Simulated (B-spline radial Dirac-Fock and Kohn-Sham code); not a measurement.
**Cross section and asymmetry of the 6p3/2 subshell of Ds⁵⁺**

System: darmstadtium as Ds⁵⁺ in the configuration [Rn] 5f14 6d5 (predicted ground configuration). The computed 6p3/2 threshold is 114.4 eV; without correlation, outer thresholds are uncertain by 1 to 2 eV. With an open shell the threshold is an average over the terms of the final ion.

Input of the calculation (task.json; shells as n, l, electrons):

```json
{"items": [{
  "Z": 110,
  "q": 5,
  "cfg": [[1, 0, 2], [2, 0, 2], [2, 1, 6], [3, 0, 2], [3, 1, 6], [3, 2, 10], [4, 0, 2], [4, 1, 6], [4, 2, 10], [4, 3, 14], [5, 0, 2], [5, 1, 6], [5, 2, 10], [5, 3, 14], [6, 0, 2], [6, 1, 6], [6, 2, 5]],
  "A": 282,
  "rrms": 6.0522,
  "do": ["binding", "quiet", "photo", "scan"],
  "hv": [40.7, 63.6, 81.0, 185.0, 302.0, 647.0, 1020.0, 2120.0, 2700.0, 2980.0, 3010.0, 3060.0, 3160.0, 8220.0, 10300.0, 22200.0, 22600.0, 33600.0, 34800.0, 37300.0, 50700.0, 71100.0, 109000.0, 130000.0]
}]}
```

Launch: `python xray_run.py task.json out`

Calculated with an atomic code on a B-spline grid, using a relativistic central-field model (Hartree-Slater potential of the initial state, Latter tail, multipole expansion of the photon field, Dirac-Fock thresholds). Interchannel coupling and autoionising resonances are not included, so magnitudes near threshold are approximate.

Q: How do σ and β run from threshold to 400 eV kinetic energy?

A: The cross section shows no minimum in this range. It is largest at the lowest energy, 0.513 Mb. β ranges from -0.50 (at 163.6 eV) to 1.07.

```tsv
kinetic energy (eV)	σ (Mb)	β
1.5	0.513	1.07
1.9	0.509	1.07
2.3	0.503	1.06
2.9	0.496	1.05
3.7	0.487	1.03
4.6	0.477	1.01
5.7	0.464	0.98
7.2	0.449	0.95
9.0	0.430	0.90
11.2	0.410	0.85
14.0	0.390	0.78
17.5	0.370	0.71
21.9	0.342	0.60
27.4	0.311	0.47
34.2	0.280	0.33
42.8	0.248	0.17
53.5	0.217	0.00
66.9	0.188	-0.16
83.7	0.161	-0.31
104.7	0.137	-0.42
130.9	0.116	-0.48
163.6	0.0983	-0.50
204.6	0.0828	-0.45
255.8	0.0688	-0.35
319.9	0.0562	-0.22
400.0	0.0450	-0.07
```

Run: 9.7 s of CPU time on 1 thread of Neoverse-V1 (shared host), peak memory 0.48 GiB.
